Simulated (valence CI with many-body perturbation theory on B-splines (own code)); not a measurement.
E1 transitions of No88+

Calculated by relativistic CI+MBPT: four valence electrons over a frozen Dirac-Fock core [Ne], radial functions for each j: 11 s, 11 p, 10 d, 8 f, 5 g, 2 h, with the one-electron correlation potential Σ1 (screened to all orders), the two-electron term Σ2, the three-electron term Σ3, Breit, model QED; selected single and double excitations, second order for the rest, scaled by the run's own slope (own B-spline code, finite nucleus).

The last digits are not significant, and no measured levels were compared; by estimate large intervals hold to a few tenths of a per cent, small ones and those within an open d or f shell to about a per cent. Among the levels kept, up to 640 cm⁻¹ of a level comes from second order outside the variational space, and about a tenth of that is noise between levels of different J, which matters for small intervals.

Lines 151 to 200 of 523 in falling wavelength, among levels below 485.02 Ry, chosen from the strongest by gf and those to the six lowest levels. Wavelengths and rates use the calculated energies. Electric multipoles are in the length gauge, E1 and E2 with the static RPA response of the core. Weak lines are less certain than strong ones. Lines between different terms over intervals too small for the method are left out, as are lines whose strength nearly cancels. Where a level lies close to another of its J and parity, the split of strength between their lines is uncertain. The highest levels of a list are the least certain.

Levels are named by their leading jj configuration (3d3/2^4 stands for four electrons in 3d with j = 3/2), which in mixed levels can hold well under half, so a name can repeat and another be missing. Letters in brackets count levels of one name in rising energy.

```
λ vac (nm)                           Upper                           Lower   A (s⁻¹)  S (a.u.)
     1.703          (3s^2 3p3/2 3d5/2) J=3              (3s^2 3p3/2^2) J=2  3.12e+12  5.32e-02
     1.701  (3s 3p1/2 3d3/2 3d5/2) J=4 [c]  (3s 3p1/2 3p3/2 3d3/2) J=3 [c]  8.28e+11  1.81e-02
     1.701      (3s 3p1/2 3d5/2^2) J=1 [b]  (3s 3p1/2 3p3/2 3d5/2) J=1 [c]  9.45e+11  6.88e-03
     1.700           (3p1/2^2 3d5/2^2) J=2       (3p1/2^2 3p3/2 3d5/2) J=2  1.39e+12  1.69e-02
     1.699  (3s 3p1/2 3d3/2 3d5/2) J=1 [a]      (3s 3p1/2 3p3/2 3d3/2) J=0  9.44e+11  6.86e-03
     1.699              (3s^2 3d5/2^2) J=0          (3s^2 3p3/2 3d5/2) J=1  4.19e+12  1.01e-02
     1.697      (3s 3p1/2 3d5/2^2) J=3 [a]  (3s 3p1/2 3p3/2 3d5/2) J=3 [b]  1.71e+12  2.89e-02
     1.695  (3s 3p1/2 3p3/2 3d5/2) J=4 [c]          (3s 3p1/2 3p3/2^2) J=3  1.52e+12  3.29e-02
     1.695      (3s 3p1/2 3d5/2^2) J=1 [b]  (3s 3p1/2 3p3/2 3d5/2) J=2 [c]  7.24e+11  5.22e-03
     1.694          (3s^2 3d3/2 3d5/2) J=4          (3s^2 3p3/2 3d3/2) J=3  1.72e+12  3.71e-02
     1.693      (3s 3p1/2 3d5/2^2) J=2 [b]  (3s 3p1/2 3p3/2 3d5/2) J=2 [b]  1.07e+12  1.29e-02
     1.689           (3p1/2^2 3d5/2^2) J=0       (3p1/2^2 3p3/2 3d5/2) J=1  2.49e+12  5.92e-03
     1.686              (3s^2 3d5/2^2) J=2          (3s^2 3p3/2 3d5/2) J=2  2.42e+12  2.86e-02
     1.685      (3s 3p1/2 3d5/2^2) J=2 [a]  (3s 3p1/2 3p3/2 3d5/2) J=2 [a]  2.15e+12  2.54e-02
     1.684          (3s 3p1/2 3d5/2^2) J=5      (3s 3p1/2 3p3/2 3d5/2) J=5  8.59e+11  2.23e-02
     1.684              (3s^2 3d5/2^2) J=4          (3s^2 3p3/2 3d5/2) J=4  9.64e+11  2.05e-02
     1.681      (3s 3p3/2^2 3d5/2) J=3 [c]                (3s 3p3/2^3) J=2  2.41e+12  3.96e-02
     1.679           (3p1/2^2 3d5/2^2) J=4       (3p1/2^2 3p3/2 3d5/2) J=4  4.30e+11  9.05e-03
     1.678       (3p1/2^2 3d3/2 3d5/2) J=3      (3s 3p1/2 3d3/2^2) J=2 [a]  4.28e+11  6.99e-03
     1.675  (3s 3p1/2 3d3/2 3d5/2) J=4 [c]  (3s 3p1/2 3p3/2 3d3/2) J=3 [b]  7.47e+11  1.56e-02
     1.674      (3s 3p3/2^2 3d5/2) J=2 [b]                (3s 3p3/2^3) J=2  5.24e+11  6.07e-03
     1.673          (3s 3p1/2^2 3d5/2) J=2          (3s 3p1/2^2 3p3/2) J=2  2.33e+11  2.69e-03
     1.671      (3s 3p1/2 3d5/2^2) J=1 [a]  (3s 3p1/2 3p3/2 3d5/2) J=1 [a]  9.52e+11  6.58e-03
     1.665      (3s 3p1/2 3d5/2^2) J=4 [a]  (3s 3p1/2 3p3/2 3d5/2) J=4 [a]  9.34e+11  1.92e-02
     1.659  (3s 3p1/2 3d3/2 3d5/2) J=3 [b]  (3s 3p1/2 3p3/2 3d3/2) J=3 [a]  3.13e+11  4.94e-03
     1.635  (3s 3p1/2 3p3/2 3d5/2) J=3 [c]      (3s 3p1/2 3p3/2^2) J=2 [a]  2.94e+11  4.43e-03
    0.8464              (3s^2 3p3/2^2) J=2          (3s^2 3p1/2 3d3/2) J=2  5.73e+09  8.57e-06
    0.8429              (3s^2 3p3/2^2) J=2          (3s 3p1/2^2 3p3/2) J=1  4.97e+10  7.35e-05
    0.8258              (3s^2 3p3/2^2) J=0          (3s 3p1/2^2 3p3/2) J=1  4.49e+10  1.25e-05
    0.8250              (3s^2 3p3/2^2) J=2          (3s 3p1/2^2 3p3/2) J=2  1.67e+10  2.32e-05
    0.6223      (3s 3p3/2 3d3/2^2) J=3 [a]  (3s 3p1/2 3p3/2 3d3/2) J=2 [f]  3.11e+12  2.59e-03
    0.6185      (3s 3p3/2^2 3d5/2) J=4 [a]          (3s^2 3p3/2 3d5/2) J=3  7.26e+12  7.63e-03
    0.6131          (3s 3p3/2^2 3d5/2) J=0          (3s^2 3p3/2 3d5/2) J=1  1.58e+13  1.79e-03
    0.6128      (3s 3p3/2^2 3d3/2) J=3 [a]          (3s^2 3p3/2 3d3/2) J=2  9.81e+12  7.80e-03
    0.6113  (3s 3p1/2 3p3/2 3d3/2) J=2 [a]          (3s^2 3p1/2 3d3/2) J=2  8.98e+11  5.06e-04
    0.6102      (3s 3p1/2 3p3/2^2) J=2 [a]          (3s^2 3p1/2 3p3/2) J=2  1.65e+11  9.26e-05
    0.6095  (3s 3p1/2 3p3/2 3d3/2) J=2 [a]          (3s 3p1/2^2 3p3/2) J=1  8.26e+11  4.61e-04
    0.6093      (3s 3p3/2 3d3/2^2) J=2 [a]  (3s 3p1/2 3p3/2 3d3/2) J=1 [d]  9.34e+12  5.21e-03
    0.6092  (3s 3p1/2 3p3/2 3d5/2) J=2 [a]          (3s^2 3p1/2 3d5/2) J=2  5.31e+12  2.96e-03
    0.6083  (3s 3p1/2 3p3/2 3d3/2) J=1 [a]          (3s^2 3p1/2 3d3/2) J=2  5.21e+11  1.74e-04
    0.6081      (3s 3p3/2^2 3d3/2) J=2 [b]          (3s^2 3p3/2 3d3/2) J=1  8.71e+12  4.83e-03
    0.6074      (3s 3p1/2 3p3/2 3d3/2) J=0          (3s 3p1/2^2 3p3/2) J=1  3.47e+11  3.84e-05
    0.6067          (3s 3p3/2^2 3d5/2) J=5          (3s^2 3p3/2 3d5/2) J=4  1.45e+13  1.76e-02
    0.6065      (3s 3p1/2 3p3/2^2) J=2 [a]          (3s^2 3p1/2 3p3/2) J=1  9.91e+12  5.46e-03
    0.6059  (3s 3p1/2 3p3/2 3d3/2) J=2 [d]          (3s^2 3p1/2 3d3/2) J=1  4.93e+12  2.70e-03
    0.6058   (3p1/2 3p3/2^2 3d3/2) J=1 [a]  (3s 3p1/2 3p3/2 3d3/2) J=1 [c]  7.23e+12  2.38e-03
    0.6057  (3s 3p1/2 3p3/2 3d3/2) J=3 [a]          (3s^2 3p1/2 3d3/2) J=2  5.94e+11  4.56e-04
    0.6051      (3s 3p3/2^2 3d5/2) J=4 [a]          (3s^2 3p3/2 3d5/2) J=4  1.01e+13  9.89e-03
    0.6044      (3s 3p3/2 3d3/2^2) J=3 [a]  (3s 3p1/2 3p3/2 3d3/2) J=2 [e]  1.91e+13  1.45e-02
    0.6043   (3p1/2 3p3/2^2 3d3/2) J=1 [a]  (3s 3p1/2 3p3/2 3d3/2) J=1 [b]  1.32e+13  4.33e-03
```

Run time: the run behind this took 73 s (wall time) on one thread of Intel Xeon 6975P-C (Granite Rapids). The host was shared, so the time is rough.
